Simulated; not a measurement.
Input (revPBE/def2-TZVPD):

Input:
```yaml
crystal:
  periodic: [false, false, false]
  atoms:
    - {symbol: C, position_ang: [2.01116647, -0.14116608, 0.71674298]}
    - {symbol: C, position_ang: [1.15883453, -0.33527093, -0.33786334]}
    - {symbol: C, position_ang: [0.13229414, 0.46972550, -0.86666829]}
    - {symbol: C, position_ang: [-1.15292901, 0.53841472, -0.52702235]}
    - {symbol: C, position_ang: [-1.85067398, -0.27528177, 0.55290036]}
    - {symbol: H, position_ang: [2.85268462, -0.80350910, 0.88741236]}
    - {symbol: H, position_ang: [1.92767184, 0.72969003, 1.35854973]}
    - {symbol: H, position_ang: [1.37008135, -1.22551488, -0.94347189]}
    - {symbol: H, position_ang: [-1.83038786, 1.22947215, -1.04684084]}
    - {symbol: H, position_ang: [-2.36518297, 0.36225888, 1.28750256]}
    - {symbol: H, position_ang: [-2.62119744, -0.94214988, 0.13588835]}
    - {symbol: H, position_ang: [-1.12582231, -0.88877581, 1.09242370]}
basis:
  gaussian:
    orbitals: def2-TZVPD
hamiltonian:
  xc: {name: revPBE}
total_charge: -1
output: {forces: true}
```

Output:

```
WARN dft: RAYON_NUM_THREADS=4 ignored (pool sized by the plan → 4); use --threads N
Functional definition: revPBE
integrals: 0.14 GiB planned
1227 factors; their error is unknown
mean field: 1.32 GiB planned
mean field evaluation 1: about -5286.9448 eV, gradient 6.3e1 eV
mean field evaluation 2: about -5235.5224 eV, gradient 1.3e2 eV
mean field evaluation 4: about -5296.4836 eV, gradient 2.0e1 eV
mean field evaluation 8: about -5297.5345 eV, gradient 3.8e-1 eV
mean field evaluation 16: about -5297.4826 eV, gradient 1.3e-4 eV
mean field -5297.48256690 eV, -194.6788935708 hartree, gradient 1.6e-5 eV, S^2 0.000000; 0 other end points of the search recorded, 0 dependent functions left out
the calculation of the forces begins
reference -5297.48263939 eV, -194.6788962350 hartree; 19, 19 occupied and 229, 229 virtual orbitals, 1227 factors
Total energy: -5297.48263939 eV, -194.6788962350 hartree
Atom 0 at     2.011166    -0.141166     0.716743 Å, force     0.221148     0.025395     0.287956 eV/Å
Atom 1 at     1.158835    -0.335271    -0.337863 Å, force    -0.110363    -0.043632    -0.248075 eV/Å
Atom 2 at     0.132294     0.469726    -0.866668 Å, force     0.329934     0.125137    -0.264086 eV/Å
Atom 3 at    -1.152929     0.538415    -0.527022 Å, force    -0.404820     0.035991     0.085819 eV/Å
Atom 4 at    -1.850674    -0.275282     0.552900 Å, force     0.022786     0.031622    -0.047009 eV/Å
Atom 5 at     2.852685    -0.803509     0.887412 Å, force     0.268528    -0.203573     0.070944 eV/Å
Atom 6 at     1.927672     0.729690     1.358550 Å, force     0.004876     0.273522     0.209026 eV/Å
Atom 7 at     1.370081    -1.225515    -0.943472 Å, force     0.075509    -0.271632    -0.192763 eV/Å
Atom 8 at    -1.830388     1.229472    -1.046841 Å, force    -0.213734     0.213151    -0.157199 eV/Å
Atom 9 at    -2.365183     0.362259     1.287503 Å, force    -0.151162     0.173210     0.203028 eV/Å
Atom 10 at    -2.621197    -0.942150     0.135888 Å, force    -0.217769    -0.179106    -0.110799 eV/Å
Atom 11 at    -1.125822    -0.888776     1.092424 Å, force     0.175067    -0.180086     0.163158 eV/Å
Dipole moment:    -0.430176    -0.315050     0.333453 e Å
```
